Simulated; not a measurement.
`CC#[C][SnH3]` + NH₃ → `[NH2][SnH3]` + `C#CC`  (ligand exchange at the Sn–C bond)

Gas-phase electronic energies from the program, PBE0-D4/def2-TZVP geometries. CCSD(T)/CBS adds triple-zeta CCSD(T) − MP2 to the extrapolated MP2 energy (def2 sets, frozen cores). This one scheme is used for every species. DFT in def2-TZVPP. B3LYP here is the variant with VWN-RPA as its local correlation; programs differ in this. def2 core potentials past Kr. For Sn outer-core shells are correlated without core-valence functions, which leaves a few kJ/mol of doubt a bond.

Q: Is it downhill or uphill in electronic energy at CCSD(T)/CBS, and by how much? (Best estimate.)

A: The calculation gave: Uphill: ΔE = +7.2 kcal/mol.

Q: What do these levels give: PBE-D4, r2SCAN-D4, B3LYP-D4, r2SCAN, PBE0, B3LYP, HF/def2-QZVPP, MP2/def2-QZVPP, SCS-MP2/def2-QZVPP, HF/CBS(def2), MP2/CBS(def2), CCSD/CBS(def2)? (Estimate.)

A: The calculation gave: PBE-D4 6.8, r2SCAN-D4 7.0, B3LYP-D4 6.5, r2SCAN 6.9, PBE0 7.3, B3LYP 6.1, HF/def2-QZVPP 7.2, MP2/def2-QZVPP 8.2, SCS-MP2/def2-QZVPP 7.7, HF/CBS(def2) 7.1, MP2/CBS(def2) 7.7, CCSD/CBS(def2) 7.0 kcal/mol.

Largest T1 diagnostic among the species: 0.013.

From PBE to PBE0 (25 % exact exchange), in def2-TZVPP and without D4, ΔE moves by +0.7 kcal/mol. In def2-TZVPP, CCSD(T) changes the Hartree–Fock value by +1.2 kcal/mol (the triples alone add +0.2 kcal/mol) and MP2 changes it by +1.6 kcal/mol.

Wall-clock times of runs on species here (4 to 10 atoms): PBE0-D4/def2-TZVPP single point (4 runs), 0.46 to 1.9 s each; PBE0-D4/def2-TZVP vibrational analysis (3 runs), 7.5 to 56 s each. They ran on 2 to 4 threads of AMD EPYC 7R13 or Arm Neoverse V1 (where recorded). Some hosts were shared with other jobs. The program was a development build.
